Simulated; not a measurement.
C₂H₃BSeZn, SMILES `C=[C]1[Zn][BH][Se]1`. The species carries charge 0 and has multiplicity 1.

```xyz
8

C     0.4612    1.6993   -0.6980
C     0.0832    0.6620    0.0292
Zn   -0.5760   -0.1922    1.7137
B    -0.5534   -2.0734    0.8226
Se    0.0720   -1.1744   -0.7369
H     0.7842    1.6354   -1.7338
H     0.4577    2.6910   -0.2544
H    -0.7288   -3.2476    0.8575
```

Problem. List the harmonic frequencies (cm⁻¹, unscaled) at PBE0-D4/def2-TZVP. (Estimate.)

Solution. Computed: 128, 222, 230, 322, 420, 507, 517, 651, 699, 701, 797, 930, 1039, 1411, 1674, 2702, 3128, 3205.

Problem. Is this a minimum?

Solution. Yes, all 18 modes are real.

Problem. Give the ideal-gas thermochemistry at 298.15 K and 1 bar (rigid rotor, harmonic oscillator; point group Cs, symmetry number 1).

Solution. Zero-point energy 115.3 kJ/mol; H(298) − E = 134.1 kJ/mol; entropy 340.6 J/(mol·K), of which translation 173.8, rotation 118.0, vibration 48.8; G(298) − E = 32.6 kJ/mol.

Problem. And at 400, 500, 600, 800 and 1000 K?

Solution. 
```csv
T (K),H − E (kJ/mol),S (J/mol/K),G − E (kJ/mol)
400,144.8,371.3,-3.7
500,156.6,397.7,-42.2
600,169.4,421.0,-83.2
800,197.1,460.7,-171.5
1000,226.7,493.7,-267.0
```

Wall-clock times of runs on this molecule (8 atoms): PBE0-D4/def2-TZVP relaxation, 30 s; PBE0-D4/def2-TZVP vibrational analysis, 69 s. They ran on one NVIDIA H100 GPU, with 2 threads of AMD EPYC 7R13. The hosts and some GPUs were shared, and the program was a development build.
